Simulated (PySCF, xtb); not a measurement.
Al(H)2(Cl)(MeCN) (C2H5AlClN), SMILES CC#N.[AlH2][Cl] (of its parts, which are bonded in the computed structure), neutral, multiplicity 1.

Harmonic wavenumbers (cm⁻¹) from GFN2-xTB in xtb 6.7.1 at its own minimum, in rising order: 21, 31, 70, 138, 293, 368, 372, 396, 424, 521, 627, 793, 982, 984, 1019, 1354, 1386, 1388, 1720, 1796, 2377, 3011, 3012, 3015.

### Question
What does B3LYP-D3(BJ)/def2-SVP (PySCF 2.14.0) give at its own minimum? (An estimate is asked for; the answer gives what the named calculation found.)

### Answer
15, 49, 97, 188, 315, 388, 419, 487, 527, 537, 714, 791, 972, 1037, 1039, 1383, 1431, 1431, 1912, 1920, 2436, 3049, 3147, 3147. Paired by order, the mean absolute difference is 57 cm⁻¹ and the zero-point energies are 37.3 and 39.2 kcal/mol.
